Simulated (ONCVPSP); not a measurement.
**Plane-wave convergence, ONCV potential for Fr (Z = 87)**

| Item | Value |
| --- | --- |
| Element | Fr |
| Generator | ONCVPSP 4.0.1 |
| Type | optimised norm-conserving Vanderbilt (ONCV) |
| Functional | LDA (Perdew-Wang 92) |
| Relativity | scalar-relativistic |
| Frozen core | [Xe] 4f14 5d10 |
| Valence charge | 9 |
| Reference configuration | 6s2 6p6 7s1 |
| Partial waves | 6s+7s: rc 3.25 bohr, ncon 4, nbas 7, qcut 4.2 1/bohr, 2 projectors; 6p: rc 2.30 bohr, ncon 3, nbas 8, qcut 4 1/bohr, 1 projector; d scattering state at 0.17 Ha: rc 3.00 bohr, ncon 4, nbas 7, qcut 2.8 1/bohr, 2 projectors, debl 1.8 Ha |
| Local potential | polynomial inside 1.90 bohr (lpopt 4, dvloc0 4 Ha) |
| Core correction | Teter function, fcfact 4, rcfact 1.15 |

In the d channel the program set the typed energies aside and used 0.050, 1.850 Ha.

For each optimised wave give the share of its norm inside rc, the residual kinetic energy above qcut (Ha) and the cutoffs (Ha) for errors of 10, 1, 0.1 and 0.01 mHa per electron.

| wave | norm inside rc | residual KE | 10 mHa | 1 mHa | 0.1 mHa | 0.01 mHa |
| --- | --- | --- | --- | --- | --- | --- |
| 6s | 0.984 | 8.9e-08 | 1.6 | 4.5 | 6.0 | 6.9 |
| 7s | 0.103 | 3.7e-07 | 1.3 | 4.1 | 6.1 | 7.2 |
| 6p | 0.578 | 2.4e-04 | 2.7 | 6.5 | 15.9 | 51.8 |
| d projector 1 | 0.339 | 3.1e-05 | 1.9 | 2.7 | 3.7 | 7.1 |
| d projector 2 | 0.206 | 4.9e-03 | 3.9 | 5.3 | 13.2 | 22.5 |

The occupied waves need 6.5 Ha and 16 Ha for 1 and 0.1 mHa.

The ONCVPSP run behind this needed 7.7 s on one thread (processor not recorded).
